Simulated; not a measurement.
Reactions of `FB1BC1`.

Gas-phase electronic energies from the program, PBE0-D4/def2-TZVP geometries. CBS: MP2 limit from def2 TZ/QZ plus the TZ coupled-cluster correction, frozen cores. This one scheme is used for every species, atoms too. Open shells (•) are unrestricted, without spin–orbit coupling. Spin–orbit coupling would lower the free atoms: a little for B, C, F. Bonds to Br are less sure, by a few kJ/mol each and by 10 to 20 or more in all where they break to atoms, as the def2 sets lack core-valence functions. Scalar relativity is left out up to krypton. One conformer a species, not always the lowest. Close contacts that the SMILES don't draw, and that count in the energies: H···B 1.49 Å in `BrB1BC1`; H···B 1.43 Å in `B1BC1`.

Order these by ΔE at CCSD(T)/CBS, lowest first. (An estimate is asked.)
A. `FB1BC1` + NH₃ → `NB1BC1` + H–F
B. `FB1BC1` + H₂O → `OB1BC1` + H–F
C. `FB1BC1` → 2 B• + C• + F• + 3 H•
D. `FB1BC1` + H₂ → `B1BC1` + H–F
E. `FB1BC1` + HBr → `BrB1BC1` + H–F

B (+1.7 kcal/mol), A (+4.4 kcal/mol), E (+11.1 kcal/mol), D (+20.2 kcal/mol), C (+654.8 kcal/mol).

Largest T1 diagnostic: 0.014, for B•.

Wall times of runs on species here (2 to 9 atoms): PBE0-D4/def2-TZVP relaxation (10 runs), 0.15 to 54 s each; PBE0-D4/def2-TZVP vibrational analysis (10 runs), 0.15 s to 2.1 min each. They ran on 2 threads of various AMD EPYC and Arm Neoverse processors (where recorded). Some hosts were shared, and the program was a development build.
